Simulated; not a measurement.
Reactions of CH5AlBF, SMILES `C[BH][AlH][F]`.

Gas-phase electronic energies from the program, PBE0-D4/def2-TZVP geometries. CCSD(T)/CBS adds triple-zeta CCSD(T) − MP2 to the extrapolated MP2 energy (def2 sets, frozen cores). This one scheme is used for every species. DFT in def2-TZVPP. B3LYP here is the variant with VWN-RPA as its local correlation; programs differ in this. def2 core potentials past Kr. For I, Se, Te outer-core shells are correlated without core-valence functions, which leaves a few kJ/mol of doubt a bond. Scalar relativity is left out up to krypton. Each species was taken in one conformer, which may not be the lowest. Close contacts that the SMILES don't draw, and that count in the energies: Al···F 1.96 Å in `[F][AlH][SiH2][SiH2][AlH2]`.

| reaction | PBE0-D4 (kJ/mol) | MP2/CBS(def2) (kJ/mol) | B3LYP-D4 (kJ/mol) | r2SCAN-D4 (kJ/mol) | CCSD(T)/CBS(def2) (kJ/mol) |
| --- | --- | --- | --- | --- | --- |
| `C[BH][AlH][F]` + H₂Se → `[F][AlH][SeH]` + `BC` | -151 | -169 | -152 | -158 | -157 |
| `C[BH][AlH][F]` + H₂O → `CBO` + `[F][AlH2]` | -174 | -183 | -184 | -184 | -177 |
| `C[BH][AlH][F]` + `OCF` → `CBC(O)F` + `[F][AlH2]` | -15 | -24 | -22 | -22 | -20 |
| `C[BH][AlH][F]` + `[AlH2][SiH2][SiH3]` → `[F][AlH][SiH2][SiH2][AlH2]` + `BC` | -105 | -105 | -97 | -109 | -103 |
| `C[BH][AlH][F]` + `NBN` → `CBNBN` + `[F][AlH2]` | -154 | -167 | -161 | -160 | -161 |
| `C[BH][AlH][F]` + `OCBF` → `F[BH][AlH][F]` + `CBCO` | 12 | 12 | 11 | 13 | 12 |
| `C[BH][AlH][F]` + `N[SiH3]` → `[F][AlH][NH][SiH3]` + `BC` | -130 | -151 | -140 | -142 | -142 |
| `C[BH][AlH][F]` + H₂Te → `CB[TeH]` + `[F][AlH2]` | -108 | -128 | -108 | -113 | -115 |
| `C[BH][AlH][F]` + HI → `CBI` + `[F][AlH2]` | -109 | -130 | -110 | -114 | -116 |

Largest T1 diagnostic: 0.014, for `F[BH][AlH][F]`.

Wall-clock times of runs on species here (2 to 13 atoms): PBE0-D4/def2-TZVPP single point (22 runs), 0.2 to 4.9 s each; r2SCAN-D4/def2-TZVPP single point (22 runs), 0.45 to 7 s each; PBE0-D4/def2-TZVP relaxation (22 runs), 0.8 to 91 s each; PBE0-D4/def2-TZVP vibrational analysis (20 runs), 0.8 s to 3.9 min each. They ran on 2 to 4 threads of various AMD EPYC, Arm Neoverse and Intel Xeon processors (where recorded). Some hosts were shared with other jobs. The program was a development build.
